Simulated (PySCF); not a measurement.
Computed structure and properties of [Er(ox)]+

System: [Er(ox)]+ (singlet in the valence; each metal's 4f electrons, 11 of them, lie in its core potential, out of spins and levels); start: template (C2v). Method: PySCF 2.14.0, RKS TPSS, Er lcecp-1-SVP with ECP57, O def2-SVP, C def2-SVP; non-relativistic Hamiltonian with scalar-relativistic core potentials where named; density fitting; no spin-orbit coupling.

Input of the relaxation:

```python
mol = gto.M(atom='''
Er     0.00000     0.00000    -1.09373
O      1.33000    -0.00000     0.93097
O     -1.33000     0.00000     0.93097
C      0.78000    -0.00000     2.08097
C     -0.78000     0.00000     2.08097
O      1.35000    -0.00000     3.18097
O     -1.35000     0.00000     3.18097''',
    basis={'Er': 'lcecp-1-SVP', 'O': 'def2-SVP', 'C': 'def2-SVP'},
    ecp={'Er': 'lcecp-1-SVP'},
    charge=1, spin=0)
mf = dft.RKS(mol, xc='TPSS')
mf.grids.atom_grid = (50, 194)  # f atoms: unpruned, at least (60, 302)
mf = mf.density_fit()  # fitting sets: Er AutoAux, O def2-universal-JKFIT, C def2-universal-JKFIT
mf.conv_tol = 1e-08; mf.max_cycle = 55
mf.kernel(dm0)  # dm0: converged density of the start geometry
# quasi-Newton relaxation in Cartesian coordinates to a largest gradient under 0.00045 Eh/bohr, steps kept in the point group
```

Run from Python with OMP_NUM_THREADS=2; the lines above give its settings. Where DIIS fails, smearing, a level shift and second-order steps follow.
It took 56 s on 2 threads of Intel(R) Xeon(R) 6975P-C (Granite Rapids), on a shared host, from the converged density of the start.

Course of the relaxation:

```json
{"step": "0", "energy above end (eV)": "2.6954", "largest force component within the symmetry (eV/Å)": "5.730"}
{"step": "1", "energy above end (eV)": "1.3355", "largest force component within the symmetry (eV/Å)": "5.808"}
{"step": "2", "energy above end (eV)": "0.1643", "largest force component within the symmetry (eV/Å)": "2.126"}
{"step": "3", "energy above end (eV)": "0.0563", "largest force component within the symmetry (eV/Å)": "1.534"}
{"step": "4", "energy above end (eV)": "0.0103", "largest force component within the symmetry (eV/Å)": "0.485"}
{"step": "5", "energy above end (eV)": "0.0012", "largest force component within the symmetry (eV/Å)": "0.147"}
{"step": "6", "energy above end (eV)": "0.0002", "largest force component within the symmetry (eV/Å)": "0.103"}
{"step": "7", "energy above end (eV)": "0.0000", "largest force component within the symmetry (eV/Å)": "0.017"}
{"step": "8", "energy above end (eV)": "0.0000", "largest force component within the symmetry (eV/Å)": "0.004"}
```

Relaxed geometry (C2v):

```xyz
7

Er    0.0000    0.0000   -0.7339
O     1.2623    0.0000    0.8017
O    -1.2623    0.0000    0.8017
C     0.7897    0.0000    2.1195
C    -0.7897    0.0000    2.1195
O     1.4698    0.0000    3.0918
O    -1.4698    0.0000    3.0918
```

```json
{"contact": "Er1–O2 (ox)", "Å": "1.988"}
```

On the finer grid (75, 302):

| Property | Result |
| --- | --- |
| HOMO | -10.84 eV |
| LUMO | -8.69 eV |
| Dipole about the centre of mass | 10.14 D |
| Set of Mulliken populations of Er1 outside the core potential | s 2.20, p 6.12, d 1.20, f 0.05 |
| D3(BJ) dispersion energy (not in the energies) | -0.214 eV |

```json
{"atom": "Er1", "Mulliken (e)": "1.44", "Löwdin (e)": "1.17", "spin (e)": "0.00"}
{"atom": "O2", "Mulliken (e)": "-0.42", "Löwdin (e)": "-0.19", "spin (e)": "0.00"}
{"atom": "O3", "Mulliken (e)": "-0.42", "Löwdin (e)": "-0.19", "spin (e)": "0.00"}
{"atom": "C4", "Mulliken (e)": "0.25", "Löwdin (e)": "0.10", "spin (e)": "0.00"}
{"atom": "C5", "Mulliken (e)": "0.25", "Löwdin (e)": "0.10", "spin (e)": "0.00"}
{"atom": "O6", "Mulliken (e)": "-0.05", "Löwdin (e)": "0.00", "spin (e)": "0.00"}
{"atom": "O7", "Mulliken (e)": "-0.05", "Löwdin (e)": "0.00", "spin (e)": "0.00"}
```

The 4f levels lie in the core potential and are missing. Their spin isn't counted.

No frequency check is given for this geometry.

Rigid scan of ox along the line from its metal:

(distance to the donors' midpoint (Å), energy (eV)): (1.24, 1.911), (1.34, 0.783), (1.44, 0.179), (1.54, 0.000), (1.64, 0.148), (1.74, 0.537), (1.84, 1.090), (1.99, 2.096)

One start shape was tried, so this needn't be the lowest isomer.

An lcecp potential fixes the number of 4f electrons, so in runs with it no electron can move into or out of that shell.
